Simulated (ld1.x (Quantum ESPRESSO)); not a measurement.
## Pa, ultrasoft: configuration errors across variants

Pa, ultrasoft, made with ld1.x (Quantum ESPRESSO) 7.5 (Wu–Cohen, scalar-relativistic). Core [Xe] 4f14 5d10, reference 5f2 6s2 6p6 6d1 7s1.5 7p0.5. Waves: 6s (bound): rcut 2.40, rcutus 2.75 bohr; 7s (bound): rcut 2.40, rcutus 2.75 bohr; 6p (bound): rcut 2.70, rcutus 3.25 bohr; 7p (bound): rcut 2.70, rcutus 3.25 bohr; 6d (bound): rcut 1.85, rcutus 2.55 bohr; 6d channel at 0.25 Ry: rcut 1.85, rcutus 2.55 bohr; 5f (bound): rcut 1.60, rcutus 2.10 bohr; 5f channel at 1 Ry: rcut 1.60, rcutus 2.10 bohr. Local part: all-electron potential smoothed inside 2.25 bohr (lloc = -1). Core correction: none. Augmentation charge: built from norm-conserving waves at rcut, not smoothed further.

All-electron excitation energies from the reference (eV): (1) 5f2 6s2 6p6 6d1 7s2 7p0 -1.561; (2) 5f2 6s2 6p6 6d1 7s1 7p0 5.065; (3) 5f2 6s2 6p6 6d1 7s0 7p0 16.829; (4) 5f1 6s2 6p6 6d1 7s2 7p0 5.760; (5) 5f2 6s2 6p6 6d1 7s1.5 7p0 1.133; (6) 5f1 6s2 6p6 6d0 7s0 7p0 65.753.

The overlap operator is not positive definite (basis up to 400 Ry) in “base”, “waves 5f (bound): rcut 1.32, rcutus 1.40 bohr; 5f channel at 1 Ry: rcut 1.32, rcutus 1.40 bohr”, “waves 5f (bound): rcut 1.60, rcutus 1.78 bohr; 5f channel at 1 Ry: rcut 1.60, rcutus 1.78 bohr”, “waves 5f (bound): rcut 1.60, rcutus 2.06 bohr; 5f channel at 1 Ry: rcut 1.60, rcutus 2.06 bohr”, “waves 5f (bound): rcut 1.60, rcutus 2.66 bohr; 5f channel at 1 Ry: rcut 1.60, rcutus 2.66 bohr”, “waves 5f (bound): rcut 1.60, rcutus 2.90 bohr; 5f channel at 1 Ry: rcut 1.60, rcutus 2.90 bohr”, “waves 5f (bound): rcut 1.60, rcutus 3.16 bohr; 5f channel at 1 Ry: rcut 1.60, rcutus 3.16 bohr”. Such files are unfit for use, however small their errors in these radial tests.

2 further variants failed, have other tests or too few solved ones, and are left out.

The file “base” misses its own reference levels by 1.4 eV. The file “waves 5f (bound): rcut 1.32, rcutus 1.40 bohr; 5f channel at 1 Ry: rcut 1.32, rcutus 1.40 bohr” misses its own reference levels by 1.4 eV. The file “waves 5f (bound): rcut 1.60, rcutus 1.78 bohr; 5f channel at 1 Ry: rcut 1.60, rcutus 1.78 bohr” misses its own reference levels by 1.4 eV. The file “waves 5f (bound): rcut 1.60, rcutus 2.06 bohr; 5f channel at 1 Ry: rcut 1.60, rcutus 2.06 bohr” misses its own reference levels by 1.4 eV. The file “waves 5f (bound): rcut 1.60, rcutus 2.66 bohr; 5f channel at 1 Ry: rcut 1.60, rcutus 2.66 bohr” misses its own reference levels by 1.4 eV. The file “waves 5f (bound): rcut 1.60, rcutus 2.90 bohr; 5f channel at 1 Ry: rcut 1.60, rcutus 2.90 bohr” misses its own reference levels by 1.4 eV. The file “waves 5f (bound): rcut 1.60, rcutus 3.16 bohr; 5f channel at 1 Ry: rcut 1.60, rcutus 3.16 bohr” misses its own reference levels by 1.4 eV.

Errors AE − PS in meV (a dash: test not solved or not reliable):

| change | (1) | (2) | (3) | (4) | (5) | (6) | bound ghosts |
| --- | --- | --- | --- | --- | --- | --- | --- |
| base | -354 | +484 | +2166 | +754 | -19 | +7180 | not determined (overlap not positive) |
| waves 5f (bound): rcut 1.32, rcutus 1.40 bohr; 5f channel at 1 Ry: rcut 1.32, rcutus 1.40 bohr | -355 | +484 | +2167 | +746 | -19 | +7173 | not determined (overlap not positive) |
| waves 5f (bound): rcut 1.60, rcutus 1.78 bohr; 5f channel at 1 Ry: rcut 1.60, rcutus 1.78 bohr | -354 | +484 | +2166 | +755 | -19 | +7181 | not determined (overlap not positive) |
| waves 5f (bound): rcut 1.60, rcutus 2.06 bohr; 5f channel at 1 Ry: rcut 1.60, rcutus 2.06 bohr | -354 | +484 | +2166 | +754 | -19 | +7180 | not determined (overlap not positive) |
| waves 5f (bound): rcut 1.60, rcutus 2.66 bohr; 5f channel at 1 Ry: rcut 1.60, rcutus 2.66 bohr | -354 | +484 | +2164 | +754 | -19 | +7180 | not determined (overlap not positive) |
| waves 5f (bound): rcut 1.60, rcutus 2.90 bohr; 5f channel at 1 Ry: rcut 1.60, rcutus 2.90 bohr | -354 | +484 | +2165 | +754 | -19 | +7181 | not determined (overlap not positive) |
| waves 5f (bound): rcut 1.60, rcutus 3.16 bohr; 5f channel at 1 Ry: rcut 1.60, rcutus 3.16 bohr | -354 | +484 | +2165 | +754 | -19 | +7180 | not determined (overlap not positive) |

Task: Give the same row for: waves 5f (bound): rcut 1.48, rcutus 1.56 bohr; 5f channel at 1 Ry: rcut 1.48, rcutus 1.56 bohr.

Result: -354, +484, +2167, +749, -19, +7176; bound ghosts: not determined (overlap not positive). Its overlap operator is not positive definite in a basis up to 400 Ry (lowest eigenvalue s -0.04, p -0.23), so the file is unfit for use: the generalised eigenproblem breaks down once the basis is large enough, and its test numbers describe a broken file.

Run times: 8 timed runs behind this took 4.1 to 4.3 s of wall time each (median 4.2 s), on one thread (processor not recorded).
